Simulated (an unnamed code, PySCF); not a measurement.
C4H9O, doublet, at a GFN2-xTB geometry. Base run: CASSCF(7,5)/6-31G (PySCF).

Input for PySCF:
```python
from pyscf import gto, scf, mcscf
import numpy

mol = gto.Mole()
mol.atom = '''
    C     1.105827    0.092813   -1.001953
    C     0.017232   -0.037262    0.142805
    C    -0.997295   -1.102064   -0.340444
    C    -0.660245    1.349891    0.258678
    O     0.670509   -0.391840    1.226428
    H     0.608984    0.385595   -1.920675
    H     1.833634    0.839704   -0.702160
    H     1.599088   -0.866562   -1.119076
    H    -1.442380   -0.810233   -1.287202
    H    -1.777068   -1.199520    0.411225
    H    -0.505824   -2.065120   -0.448469
    H     0.066205    2.096261    0.568341
    H    -1.105156    1.642995   -0.687770
    H    -1.434671    1.291335    1.019851
'''
mol.basis = '6-31g'
mol.charge = 0
mol.spin = 1
mol.verbose = 4
mol.build()

mf = scf.ROHF(mol)
mf.kernel()
mc = mcscf.CASSCF(mf, 5, 7)
mc.fix_spin_(ss=0.75)
mc.kernel()
occ = numpy.linalg.eigvalsh(mc.fcisolver.make_rdm1(mc.ci, mc.ncas, mc.nelecas))[::-1]
ss = mc.fcisolver.spin_square(mc.ci, mc.ncas, mc.nelecas)[0]
print('natural occupations', occ.round(4), ' <S^2>', round(ss, 4))
```

Programs used: unnamed code, PySCF; a row that names a program was run with it.

Variants of this job, named by their change:

```tsv
change	ΔE vs base (kcal/mol)	natural occupations	<S^2> of the state
base	0.000	2.00 2.00 1.98 1.00 0.02	0.75
state_average = 2 states	?	-	-
orbitals = fixed (CASCI); correction = SC-NEVPT2	-276.3	2.00 2.00 2.00 1.00 0.00	0.75
active space = 3 electrons, 3 orbitals	?	?	0.75
active space = 9 electrons, 9 orbitals	-34.33	1.98 1.98 1.98 1.98 1.00 0.02 0.02 0.02 0.02	0.75
code = unnamed; correction = SC-NEVPT2, all electrons	-277.6	-	-
active space = 7 electrons, 6 orbitals	?	?	0.75
conv_tol = 1e-5	11.26	2.00 2.00 2.00 1.00 0.00	0.75
fix_spin_ = off	0.000	2.00 2.00 1.98 1.00 0.02	0.75
correction = SC-NEVPT2	-277.1	2.00 2.00 1.98 1.00 0.02	0.75
orbitals = fixed (CASCI)	11.26	2.00 2.00 2.00 1.00 0.00	0.75
```

Fill in the missing entries.


- state_average = 2 states, ΔE vs base (kcal/mol): 1.77
- active space = 3 electrons, 3 orbitals, ΔE vs base (kcal/mol): 8.68
- active space = 3 electrons, 3 orbitals, natural occupations: 1.99 1.00 0.01
- active space = 7 electrons, 6 orbitals, ΔE vs base (kcal/mol): -9.88
- active space = 7 electrons, 6 orbitals, natural occupations: 2.00 1.98 1.98 1.00 0.02 0.02

Active orbitals are taken around the Fermi level unless the row says otherwise; CASSCF can end in different local minima, and two programs can end on different orbitals. State-averaged rows give the lowest state.

Open shells are given as the SCF converged; they aren't shown to be the lowest states, and a large step between rows can be another state.
